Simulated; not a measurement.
Species: Xe I. Configuration: [Xe].

All-electron calculation, Dirac Kohn-Sham, exchange-only PBE, spin-unpolarised, spherical densities, finite nucleus; Fermi nuclear charge, rms radius 4.7859 fm. Program: a radial shooting solver on a logarithmic mesh with Libxc functionals.

Energy parts (hartree):
part                    energy
total              -7447.09966
kinetic             7913.99479
electron-nucleus  -18112.96111
Hartree             2936.12439
exchange            -184.25774

Orbitals (lengths in bohr, moments of r in powers of bohr; <r^-3> diverges for s and p1/2; r(max) is where P^2 peaks; r(90%) holds 90 % of the orbital's charge):
| orbital | occ. | eigenvalue (hartree) | <r^-3> | r(max) | r(90%) | <1/r> |
|---|---|---|---|---|---|---|
| 1s1/2 | 2 | -1262.138 | - | 0.01715 | 0.0480 | 58.11 |
| 2s1/2 | 2 | -196.3253 | - | 0.09710 | 0.177 | 13.59 |
| 2p1/2 | 2 | -184.4570 | - | 0.07438 | 0.158 | 13.57 |
| 2p3/2 | 4 | -172.5255 | 5570 | 0.07927 | 0.166 | 12.47 |
| 3s1/2 | 2 | -40.11584 | - | 0.2792 | 0.450 | 4.858 |
| 3p1/2 | 2 | -35.18193 | - | 0.2656 | 0.445 | 4.769 |
| 3p3/2 | 4 | -32.91612 | 1082 | 0.2764 | 0.462 | 4.498 |
| 3d3/2 | 4 | -24.23176 | 174.1 | 0.2241 | 0.438 | 4.355 |
| 3d5/2 | 6 | -23.75282 | 160.4 | 0.2272 | 0.443 | 4.285 |
| 4s1/2 | 2 | -7.20302 | - | 0.6614 | 1.03 | 1.967 |
| 4p1/2 | 2 | -5.45674 | - | 0.6771 | 1.09 | 1.858 |
| 4p3/2 | 4 | -5.00456 | 216.3 | 0.7014 | 1.13 | 1.770 |
| 4d3/2 | 4 | -2.18127 | 27.08 | 0.7437 | 1.32 | 1.526 |
| 4d5/2 | 6 | -2.10834 | 24.72 | 0.7521 | 1.34 | 1.504 |
| 5s1/2 | 2 | -0.68867 | - | 1.624 | 2.72 | 0.7052 |
| 5p1/2 | 2 | -0.29915 | - | 1.854 | 3.41 | 0.5802 |
| 5p3/2 | 4 | -0.25441 | 20.90 | 1.941 | 3.63 | 0.5462 |

The highest occupied level is 5p3/2 at -6.923 eV. The electron density at the nucleus is 2.716e+05 e/bohr^3. Summed over all electrons, <r^2> = 62.29 bohr^2, which gives a Langevin (diamagnetic) susceptibility term of -49.3 x 10^-6 cm^3/mol. For comparison, the ionisation energy in NIST's Atomic Spectra Database is 12.130 eV (measured). In exact Kohn-Sham theory the highest level is minus the ionisation energy, but local and semilocal functionals leave it too shallow, through self-interaction and a potential that decays too fast; potentials with the right tail come closer.

Time and hardware: the calculation behind this needed 0.16 s (wall time) on one thread (processor not recorded).
